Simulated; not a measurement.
Values are calculated unless marked as measured or tabulated.
All-electron atom: No III in [Xe] 4f14 5d10 5f14 6p6 6d2 (not the ground configuration). Code: a radial shooting solver on a logarithmic mesh with Libxc functionals. Model: Dirac Kohn-Sham, LDA (Slater exchange, Perdew-Zunger correlation), spin-unpolarised, spherical densities, finite nucleus; open shells fill j = l - 1/2 first; Fermi nuclear charge, rms radius 5.9 fm (estimated from 0.836 A^(1/3) + 0.57 fm).

Unscreened Slater integrals over Kohn-Sham orbitals (cm^-1). Large and small components are both included. Empty in this configuration: 6s1/2.

F0(6d3/2,6d3/2): 86519
F2(6d3/2,6d3/2): 45663
F0(6d3/2,5f7/2): 107870
F2(6d3/2,5f7/2): 33526
G3(6d3/2,5f7/2): 13577
G5(6d3/2,5f7/2): 10258
F0(6d3/2,5f5/2): 108300
F2(6d3/2,5f5/2): 32620
G1(6d3/2,5f5/2): 16304
G3(6d3/2,5f5/2): 12572
F0(6d3/2,6p3/2): 100090
F2(6d3/2,6p3/2): 48756
G1(6d3/2,6p3/2): 56469
G3(6d3/2,6p3/2): 35059
F0(6d3/2,6s1/2): 106210
G2(6d3/2,6s1/2): 25063
F0(5f7/2,5f7/2): 195260
F2(5f7/2,5f7/2): 96592
F4(5f7/2,5f7/2): 63067
F6(5f7/2,5f7/2): 46324
F0(5f7/2,5f5/2): 198220
F2(5f7/2,5f5/2): 98136
F4(5f7/2,5f5/2): 64122
G2(5f7/2,5f5/2): 97950
G4(5f7/2,5f5/2): 64023
G6(5f7/2,5f5/2): 47051
F0(5f7/2,6p3/2): 144760
F2(5f7/2,6p3/2): 60204
G2(5f7/2,6p3/2): 35830
G4(5f7/2,6p3/2): 26865
F0(5f7/2,6s1/2): 175980
G3(5f7/2,6s1/2): 53555
F0(5f5/2,5f5/2): 201320
F2(5f5/2,5f5/2): 99844
F4(5f5/2,5f5/2): 65312
F0(5f5/2,6p3/2): 145830
F2(5f5/2,6p3/2): 59407
G2(5f5/2,6p3/2): 33877
G4(5f5/2,6p3/2): 25631
F0(5f5/2,6s1/2): 177950
G3(5f5/2,6s1/2): 52408
F0(6p3/2,6p3/2): 125140
F2(6p3/2,6p3/2): 68350
F0(6p3/2,6s1/2): 140020
G1(6p3/2,6s1/2): 78301
F0(6s1/2,6s1/2): 165310

Time and hardware: the calculation behind this needed 0.32 s (wall time) on one thread (processor not recorded).
